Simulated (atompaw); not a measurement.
# What the settings do to the PAW (atompaw) potential of B (Z = 5)

Base potential:

boron (B), PAW, made with atompaw 4.2.0.5 (LDA (PW92), scalar-relativistic). Core [He], reference 2s1 2p2. Waves: 2s (bound): rc 1.40 bohr; 2s channel at 2.7 Ry: rc 2.70 bohr; 2p (bound): rc 2.70 bohr; 2p channel at 0.25 Ry: rc 2.70 bohr. Local part: bessel scheme, radius 1.80 bohr. Core correction: smooth core density matched at 1.65 bohr. Augmentation charge: sinc compensation charge, radius 2.40 bohr; PAW radius 2.70 bohr; waves and projectors: custom rrkj vanderbiltortho.

Cutoffs, loose and tight: the cutoffs (Ry, on a coarse ladder) from which the occupation-weighted sum of valence levels, in a spherical-Bessel basis at the reference potential, stays within 10 and 1 mRy of its value at 400 Ry. They see the waves, projectors and local potential, not the compensation charge or the core. A dash means not determined.

```tsv
change	outcome	cutoff, loose	cutoff, tight	bound ghosts
base	generated	8 Ry	15 Ry	none
all radii scaled by about 0.74 (s 1.04, p 2.00 bohr); local potential bessel scheme, radius 1.34 bohr; augmentation sinc compensation charge, radius 1.78 bohr; PAW radius 2.00 bohr; waves and projectors: custom rrkj vanderbiltortho; core correction smooth core density matched at 1.22 bohr	failed: atompaw: The overlap operator has at least one negative eigenvalue!	–	–	–
all radii scaled by about 0.84 (s 1.18, p 2.28 bohr); local potential bessel scheme, radius 1.52 bohr; augmentation sinc compensation charge, radius 2.02 bohr; PAW radius 2.28 bohr; waves and projectors: custom rrkj vanderbiltortho; core correction smooth core density matched at 1.38 bohr	failed: atompaw: The overlap operator has at least one negative eigenvalue!	–	–	–
all radii scaled by about 0.95 (s 1.34, p 2.56 bohr); local potential bessel scheme, radius 1.72 bohr; augmentation sinc compensation charge, radius 2.28 bohr; PAW radius 2.56 bohr; waves and projectors: custom rrkj vanderbiltortho; core correction smooth core density matched at 1.56 bohr	failed: atompaw: The overlap operator has at least one negative eigenvalue!	–	–	–
all radii scaled by about 1.18 (s 1.66, p 3.18 bohr); local potential bessel scheme, radius 2.12 bohr; augmentation sinc compensation charge, radius 2.84 bohr; PAW radius 3.18 bohr; waves and projectors: custom rrkj vanderbiltortho; core correction smooth core density matched at 1.94 bohr	generated	6 Ry	8 Ry	none
all radii scaled by about 1.28 (s 1.80, p 3.46 bohr); local potential bessel scheme, radius 2.32 bohr; augmentation sinc compensation charge, radius 3.08 bohr; PAW radius 3.46 bohr; waves and projectors: custom rrkj vanderbiltortho; core correction smooth core density matched at 2.12 bohr	generated	6 Ry	8 Ry	none
```

Task: What comes out with this change to the base: all radii scaled by about 1.05 (s 1.48, p 2.84 bohr); local potential bessel scheme, radius 1.90 bohr; augmentation sinc compensation charge, radius 2.52 bohr; PAW radius 2.84 bohr; waves and projectors: custom rrkj vanderbiltortho; core correction smooth core density matched at 1.74 bohr?

Result: outcome: generated; cutoff, loose: 8 Ry; cutoff, tight: 12 Ry; bound ghosts: none.

Reading the sweep of the scale of all radii (base = 1) (base included, trends over the rows without a ghost): The loose cutoff falls from 8 Ry at 1 to 6 Ry at 1.28. A larger radius leaves more room for a smooth pseudo-wave, so fewer plane waves are needed; a smaller one forces it to follow the all-electron wave where it bends sharply. The generation fails at 0.74, 0.84, 0.95.

Time and hardware: 7 timed runs behind this (3 unconverged or failed) lasted 1.4 to 1.6 s of wall time each (median 1.4 s), on one thread (processor not recorded).
